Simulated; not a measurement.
Results of a calculation; reference values are marked as such.
Species: Lr1.75+. Configuration: [Hg] 5f14 6p(up 3, down 2.25) 7s2 (fractional occupations, a model configuration). Level of theory: scalar-relativistic Kohn-Sham, PBE, spin-polarised, spherical densities, point nucleus (a radial shooting solver on a logarithmic mesh with Libxc functionals).

Normalised radial functions P(r) = r R(r), r in bohr:

r         5f down
0.001069   0.0000
0.001461   0.0000
0.001996   0.0000
0.002727   0.0000
0.003725   0.0000
0.005089   0.0000
0.006952   0.0001
0.009574   0.0003
0.01308    0.0008
0.01787    0.0023
0.02441    0.0065
0.03335    0.0176
0.04556    0.0449
0.06224    0.1049
0.08504    0.2176
0.1162     0.3859
0.16       0.5550
0.2186     0.5680
0.2986     0.2724
0.4079    -0.3090
0.5573    -0.8818
0.7613    -1.1029
1.04      -0.9350
1.421     -0.6012
1.941     -0.3030
2.673     -0.1146
3.652     -0.0316
4.989     -0.0054
6.816     -0.0005
9.312     0.0000

5f down: eigenvalue -29.453 eV, 1 radial node at r = 0.350 bohr, <r> = 0.976 bohr, 90 % of the charge inside 1.54 bohr.

Run time: the calculation behind this took 0.45 s of wall time on one thread (processor not recorded).
